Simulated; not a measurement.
The numbers below are computed, except where a source is named.
Db, configuration [Rn] 5f14 6d3 7s2.

Code: a radial shooting solver on a logarithmic mesh with Libxc functionals. Model: scalar-relativistic Kohn-Sham, PBE, spin-polarised, spherical densities, point nucleus; open shells are filled with parallel spins first (spin-orbit coupling, left out, can overturn this in heavy ions); hard spherical wall at 15 bohr.

Energy parts (eV):
part                       energy
total                 -1075384.84
kinetic                1366804.83
electron-nucleus      -2816398.57
Hartree                 390653.57
exchange-correlation    -16444.66

Orbitals (lengths in bohr, moments of r in powers of bohr; <r^-3> diverges for s and p1/2):
\begin{tabular}{lrrrrrr}
orbital & occ. & eigenvalue (eV) & <r^2> & <1/r> & <r^4> & <r^-3> \\ \hline
1s down & 1 & -162376.7 & 0.0001741 & 162.0 & 9.180e-08 & - \\
1s up & 1 & -162376.7 & 0.0001741 & 162.0 & 9.180e-08 & - \\
2s up & 1 & -32046.79 & 0.002557 & 38.15 & 0.00001169 & - \\
2s down & 1 & -32046.75 & 0.002557 & 38.15 & 0.00001169 & - \\
2p up & 3 & -24998.55 & 0.002515 & 28.72 & 0.00001276 & 85550 \\
2p down & 3 & -24998.51 & 0.002515 & 28.72 & 0.00001276 & 85550 \\
3s up & 1 & -8420.107 & 0.01651 & 13.77 & 0.0004134 & - \\
3s down & 1 & -8420.098 & 0.01651 & 13.77 & 0.0004134 & - \\
3p up & 3 & -6522.521 & 0.01901 & 11.20 & 0.0005657 & 21900 \\
3p down & 3 & -6522.512 & 0.01901 & 11.20 & 0.0005657 & 21900 \\
3d up & 5 & -5232.163 & 0.01607 & 10.19 & 0.0004479 & 2102 \\
3d down & 5 & -5232.138 & 0.01607 & 10.19 & 0.0004479 & 2102 \\
4s up & 1 & -2308.877 & 0.07432 & 6.024 & 0.007868 & - \\
4s down & 1 & -2308.844 & 0.07432 & 6.024 & 0.007868 & - \\
4p up & 3 & -1694.255 & 0.09125 & 5.038 & 0.01204 & 6164 \\
4p down & 3 & -1694.225 & 0.09125 & 5.038 & 0.01204 & 6164 \\
4d up & 5 & -1202.431 & 0.09843 & 4.531 & 0.01469 & 552.5 \\
4d down & 5 & -1202.395 & 0.09843 & 4.531 & 0.01469 & 552.5 \\
4f up & 7 & -721.4978 & 0.09106 & 4.186 & 0.01414 & 128.8 \\
4f down & 7 & -721.4653 & 0.09106 & 4.186 & 0.01414 & 128.8 \\
5s up & 1 & -553.3975 & 0.2957 & 2.815 & 0.1216 & - \\
5s down & 1 & -553.3166 & 0.2957 & 2.815 & 0.1216 & - \\
5p up & 3 & -353.6638 & 0.3900 & 2.345 & 0.2153 & 1660 \\
5p down & 3 & -353.5998 & 0.3900 & 2.345 & 0.2153 & 1660 \\
5d up & 5 & -180.9079 & 0.5166 & 1.982 & 0.3976 & 127.2 \\
5d down & 5 & -180.8486 & 0.5163 & 1.982 & 0.3967 & 127.2 \\
6s up & 1 & -84.3473 & 1.374 & 1.210 & 2.706 & - \\
6s down & 1 & -83.8563 & 1.363 & 1.215 & 2.656 & - \\
6p up & 3 & -37.1194 & 2.271 & 0.9140 & 7.794 & 262.3 \\
6p down & 3 & -36.0575 & 2.236 & 0.9223 & 7.555 & 268.6 \\
5f up & 7 & -23.2981 & 0.9757 & 1.461 & 1.864 & 17.92 \\
5f down & 7 & -23.0348 & 0.9595 & 1.468 & 1.777 & 18.08 \\
7s up & 1 & -6.9124 & 10.71 & 0.4089 & 180.6 & - \\
7s down & 1 & -5.5185 & 11.65 & 0.3942 & 221.1 & - \\
6d up & 3 & -3.4318 & 7.698 & 0.5173 & 123.0 & 7.273 \\
6d down & 0 & -1.9323 & 8.921 & 0.5009 & 186.3 & 6.959 \\
7p up & 0 & -1.3969 & 29.10 & 0.2480 & 1399 & 14.44 \\
7p down & 0 & -0.7341 & 35.17 & 0.2237 & 2013 & 10.30 \\
7d up & 0 & 1.1858 & 82.29 & 0.1377 & 8431 & 0.4724 \\
7d down & 0 & 1.4414 & 85.94 & 0.1394 & 9136 & 0.5868 \\
6f up & 0 & 2.2269 & 94.38 & 0.1128 & 10540 & 0.004437 \\
6f down & 0 & 2.4138 & 97.26 & 0.1103 & 11080 & 0.003235 \\
\end{tabular}

The highest occupied level is 6d up at -3.432 eV. Summed over all electrons, <r^2> = 86.63 bohr^2, which gives a Langevin (diamagnetic) susceptibility term of -68.6 x 10^-6 cm^3/mol. The density falls to 0.001 e/bohr^3 at r = 4.88 bohr. The pressure on the wall is 0.0000246 GPa.

Run time: the run behind this needed 0.59 s (wall time) on one thread (processor not recorded).
